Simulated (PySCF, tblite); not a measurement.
Isomers of C6H12N (doublet state), one GFN2-xTB conformer each. Single-point energies are computed at B3LYP/pcH-1 (PySCF, gas phase, no added dispersion term), electronic only. GFN2-xTB treats the open shell by occupation alone, and not every SCF solution was tested for stability.

Problem. Rank them by B3LYP/pcH-1 energy, lowest first (kcal/mol).
A. `[CH:1]1[CH2:2][CH2:3][CH2:4][CH2:5][NH:6][CH2:7]1` (doublet state) with C7–C1–C2–C3 -13°, C1–C2–C3–C4 -57°, C2–C3–C4–C5 83°, C3–C4–C5–N6 -67°
B. `[CH2:1][C@H:2]1[CH2:3][CH2:4][N:5]1[CH2:6][CH3:7]` (doublet state) with H–C1–C2–C3 139° and -51°, C4–N5–C6–C7 -79°, C1–C2–C3–C4 109°, C2–C3–C4–N5 9°, C3–C4–N5–C6 -139°, C1–C2–N5–C4 -108°
C. `[CH2:1][C@H:2]([CH:3]=[CH2:4])[CH2:5][NH:6][CH3:7]` (doublet state) with H–C1–C2–C3 75° and -89°, C1–C2–C3–C4 105°, C1–C2–C5–N6 -70°, C2–C5–N6–C7 177°
D. `[CH2:1]=[C:2]([CH:3][CH2:4][NH2:5])[CH2:6][CH3:7]` (doublet state) with C1–C2–C3–C4 -1°, C2–C3–C4–N5 -165°, C3–C4–N5–H 59° and -60°, C1–C2–C6–C7 95°
E. `[CH:1]1[CH2:2][CH2:3][CH2:4][CH2:5][CH2:6][NH:7]1` (doublet state) with N7–C1–C2–C3 -48°, C1–C2–C3–C4 81°, C2–C3–C4–C5 -68°, C3–C4–C5–C6 62°
F. `[CH2:1]=[N:2][C@@H:3]([CH3:4])[CH:5][CH2:6][CH3:7]` (doublet state) with C1–N2–C3–C4 136°, N2–C3–C5–C6 83°, C3–C5–C6–C7 -114°
G. `[CH3:1][CH2:2][N:3]1[CH2:4][CH:5][C@@H:6]1[CH3:7]` (doublet state) with C1–C2–N3–C4 73°
H. `[CH3:1][C@@H:2]1[CH:3][C@H:4]([CH2:5][NH2:6])[CH2:7]1` (doublet state) with C3–C4–C5–N6 82°, C4–C5–N6–H -60° and -179°
I. `[CH2:1]=[N:2][C@H:3]([CH3:4])[CH2:5][CH:6][CH3:7]` (doublet state) with C1–N2–C3–C4 -140°, N2–C3–C5–C6 -71°, C3–C5–C6–C7 -83°

Solution. E (0.0), D (4.0), A (8.2), I (15.9), F (17.3), H (24.9), C (27.6), G (29.9), B (32.0).

As drawn, the lowest has an N–H bond, which the highest lacks; the highest has a four-membered ring, which the lowest lacks. Neighbours under 5.0 kcal/mol apart ([CH]1CCCCCN1 and C=C([CH]CN)CC; C=C([CH]CN)CC and [CH]1CCCCNC1; C=N[C@H](C)C[CH]C and C=N[C@@H](C)[CH]CC; C[C@@H]1[CH][C@H](CN)C1 and [CH2][C@H](C=C)CNC; others) can change places with a better method, another conformer or zero-point energy. GFN2-xTB itself gives, in the same order: 0.0, 21.0, 7.4, 27.1, 27.5, 27.8, 42.5, 21.1, 23.1. Both levels put the same isomer lowest; measured from each level's own lowest isomer, the values differ by up to 17.0 kcal/mol (C=C([CH]CN)CC: 21.0 against 4.0).

Problem. What happens when harmonic zero-point energies from GFN2-xTB frequencies are added?

Solution. 
| SMILES | ZPE (kcal/mol) | electronic (kcal/mol) | with ZPE (kcal/mol) |
| --- | --- | --- | --- |
| [CH]1CCCCCN1 | 106.8 | 0.0 | 0.0 |
| C=C([CH]CN)CC | 103.8 | 4.0 | 1.0 |
| [CH]1CCCCNC1 | 106.4 | 8.2 | 7.9 |
| C=N[C@H](C)C[CH]C | 102.4 | 15.9 | 11.5 |
| C=N[C@@H](C)[CH]CC | 102.7 | 17.3 | 13.1 |
| C[C@@H]1[CH][C@H](CN)C1 | 104.5 | 24.9 | 22.5 |
| [CH2][C@H](C=C)CNC | 102.5 | 27.6 | 23.3 |
| CCN1C[CH][C@@H]1C | 104.0 | 29.9 | 27.1 |
| [CH2][C@H]1CCN1CC | 103.9 | 32.0 | 29.1 |

The zero-point energies span 4.4 kcal/mol. The order is unchanged.

Wall time of the runs with 19 atoms in the input: PySCF (9 runs), 63 to 89 s each. They ran on one thread of various Arm Neoverse and Intel Xeon processors. The times give a sense of scale. The hosts were shared, so the times are rough.
